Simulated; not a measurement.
Reaction: BNH4 (SMILES BN) → BNH4+ (parent SMILES NB, doublet) + e-
Each species at its own B3LYP-D3(BJ)/def2-TZVP minimum.

Wanted: adiabatic ionisation energy (0 K, harmonic B3LYP-D3(BJ) zero-point energies), in eV. Open shells are spin-unrestricted; no spin-orbit coupling. CBS(X,Y): correlation extrapolated as X^-3, Hartree-Fock from the larger set. A bracket is a step between two methods taken in the basis named. Functionals run without relativity, which enters their misses. '+ core + X2C': CCSD(T) terms for core correlation (cc-pwCVTZ) and scalar relativity (cc-pVTZ-DK). The spin of H4BN+ (parent SMILES BN, doublet) was assumed, and the state is the lowest solution found for it.

CCSD(T)/CBS(cc-pVTZ,cc-pVQZ) + [CCSDT(Q) - CCSD(T)]/cc-pVTZ + core + X2C gives 10.59 eV.

Task: What does PBE/def2-TZVPD give here, and how do the other levels compare?

Result: PBE gives 10.24 eV, 0.35 eV below it. Differences of the others: r2SCAN/def2-TZVPD -0.42; wB97M-V/def2-TZVPD -0.16; CCSD(T)/CBS(cc-pVTZ,cc-pVQZ) + core + X2C 0.01 eV. Nearer than PBE: wB97M-V/def2-TZVPD, CCSD(T)/CBS(cc-pVTZ,cc-pVQZ) + core + X2C.
